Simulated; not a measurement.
Results of a calculation; reference values are marked as such.
These are the eigenvalues of the occupied orbitals of an atom or ion with whole-number occupations (hartree). Code: a radial shooting solver on a logarithmic mesh with Libxc functionals. Model: scalar-relativistic Kohn-Sham, BLYP, spin-polarised, spherical densities, finite nucleus; Fermi nuclear charge, rms radius of each element as measured or else 0.836 A^(1/3) + 0.57 fm.

| orbital | eigenvalue |
|---|---|
| 1s down | -5940.495 |
| 1s up | -5940.495 |
| 2s up | -1172.687 |
| 2s down | -1172.686 |
| 2p up | -919.2535 |
| 2p down | -919.2522 |
| 3s up | -308.4525 |
| 3s down | -308.4521 |
| 3p up | -240.0890 |
| 3p down | -240.0886 |
| 3d up | -192.6592 |
| 3d down | -192.6583 |
| 4s up | -84.79110 |
| 4s down | -84.79006 |
| 4p up | -62.59773 |
| 4p down | -62.59679 |
| 4d up | -44.52300 |
| 4d down | -44.52187 |
| 4f up | -26.84650 |
| 4f down | -26.84547 |
| 5s up | -20.55619 |
| 5s down | -20.55364 |
| 5p up | -13.32180 |
| 5p down | -13.31966 |
| 5d up | -6.97080 |
| 5d down | -6.96871 |
| 6s up | -3.39951 |
| 6s down | -3.38561 |
| 6p up | -1.67917 |
| 6p down | -1.65173 |
| 5f up | -1.17715 |
| 5f down | -1.16970 |
| 7s up | -0.50101 |
| 7s down | -0.47093 |
| 6d up | -0.40228 |

Which element is it, and in what charge state? The configuration may be excited. Open shells, if any, are filled with parallel spins first.

Answer. Z = 105, dubnium, charge +1: Db+ in [Rn] 5f14 6d2 7s2. The list shows which subshells hold electrons but not how many an open one holds; the 1s level, -5940.5 hartree, gives Z - s = 109.0 by -(Z - s)^2/2, which with screening and relativity narrows Z to a few neighbours, and the depths of the outer levels then fix element, charge and occupations together.

The run behind this took 0.49 s (wall time) on one thread (processor not recorded).
